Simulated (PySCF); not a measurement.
Structure problem from calculated spectra and properties.

Formula: C4H14OSi2.

| Item | Value |
| --- | --- |
| Rotational structure | rotational constants A, B, C: 2.485, 0.985, 0.875 GHz [GFN2-xTB] |
| NMR, other nuclei | isotropic shieldings of nuclei other than C and H, by class: 278 (1 O), 357 (2 Si) ppm [GIAO PBE0/pcSseg-1] |
| 13C NMR | chemical shifts (computed TMS as zero) by class: 2.2 (4 C) ppm [GIAO PBE0/pcSseg-1] |
| 1H NMR | chemical shifts (computed TMS as zero) by class: 5.25 (2 H), 0.15 (12 H) ppm [GIAO PBE0/pcSseg-1] |
| Dipole | 1.13 D [PBE0/pcSseg-1] |

Electronic properties: PySCF, gas phase, density fitting. Levels stand in brackets. One conformer (not necessarily the lowest) at the GFN2-xTB geometry, without solvent, vibrations or thermal averaging. NMR classes are plain means over equivalent atoms (diastereotopic ones count apart unless rotation or inversion swaps them), as if these changed places fast.

Q: Propose a structure and show how it fits.

A: Numbering: `[CH3:1][SiH:2]([CH3:3])[O:4][SiH:5]([CH3:6])[CH3:7]`. Its formula, C4H14OSi2, gives 0 degrees of unsaturation, so no ring and no π bond. 4 carbons fall into 1 class: Si-methyl carbon [C1/C3/C6/C7] (2.2 ppm, 4 C). Hydrogen classes from least to most shielded: 2 H on 2 oxygen-bound silicons, Si2/Si5 (5.25 ppm), 12 H on 4 Si-methyl carbons, C1/C3/C6/C7 (0.15 ppm, a mean of values up to 0.6 ppm apart in this geometry). The other shieldings belong to: 278 ppm, siloxane oxygen [O4]; 357 ppm, oxygen-bound silicon [Si2/Si5]. By its constants the optimised geometry is an asymmetric top. Structure: `C[SiH](C)O[SiH](C)C`. Computed isomers that give other values at the same levels: `CC(C)(C)[SiH2]O[SiH3]` (13C chemical shifts (computed TMS as zero) by class: 27.2 (3 C), 22.8 (1 C) ppm); `COCCC([SiH3])[SiH3]` (13C chemical shifts (computed TMS as zero) by class: 79.6 (1 C), 58.8 (1 C), 33.9 (1 C), 2.9 (1 C) ppm). The assignments are read from this structure; whether some other isomer fits the data as well wasn't checked.

Conformer computed: `[CH3:1][SiH:2]([CH3:3])[O:4][SiH:5]([CH3:6])[CH3:7]`: C1–Si2–O4–Si5 -74°, Si2–O4–Si5–C6 -97°.

Cost: 3 timed runs behind this (PBE0/pcSseg-1 NMR shielding; inputs of 21 atoms) took 29 to 83 s of wall time each, on one thread of Intel Xeon at 2.7 GHz (where recorded). Some hosts were shared with other jobs.
